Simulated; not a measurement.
Reactions of CH4Cl3NZr, SMILES `C[NH][Zr]([Cl])([Cl])[Cl]`.

Calculated with an electronic-structure code (gas phase, PBE0-D4/def2-TZVP geometries, no zero-point term in ΔE). CBS: MP2 limit from def2 TZ/QZ plus the TZ coupled-cluster correction, frozen cores. def2 core potentials past Kr. For Se, Zr outer-core shells are correlated without core-valence functions, which leaves a few kJ/mol of doubt a bond. Scalar relativity is left out up to krypton. One conformer a species, not always the lowest. Close contacts that the SMILES don't draw, and that count in the energies: H···Zr 2.72 Å in `C[Se][Zr]([F])([F])[Cl]`.

Task: Order these by ΔE at CCSD(T)/CBS, lowest first. (Estimate.)
A. `C[NH][Zr]([Cl])([Cl])[Cl]` + `[F][Zr]([F])([Cl])[SeH]` → `C[Se][Zr]([F])([F])[Cl]` + `[NH2][Zr]([Cl])([Cl])[Cl]`
B. `C[NH][Zr]([Cl])([Cl])[Cl]` + `BSC(O)O` → `BSC(O)OC` + `[NH2][Zr]([Cl])([Cl])[Cl]`
C. `C[NH][Zr]([Cl])([Cl])[Cl]` + `CC(C)N` → `CC(C)[NH][Zr]([Cl])([Cl])[Cl]` + CH₃NH₂

Result: A (-6.0 kcal/mol), C (-1.3 kcal/mol), B (+2.3 kcal/mol).

Largest T1 diagnostic: 0.016, for `[F][Zr]([F])([Cl])[SeH]`.

Wall-clock times of runs on species here: PBE0-D4/def2-TZVP vibrational analysis (7 runs), 25 s to 5.7 min each. They ran on 2 to 4 threads of various AMD EPYC, Arm Neoverse and Intel Xeon processors (where recorded), plus one NVIDIA H100 GPU for 3 of the runs. Some shared hosts and GPUs; development build.
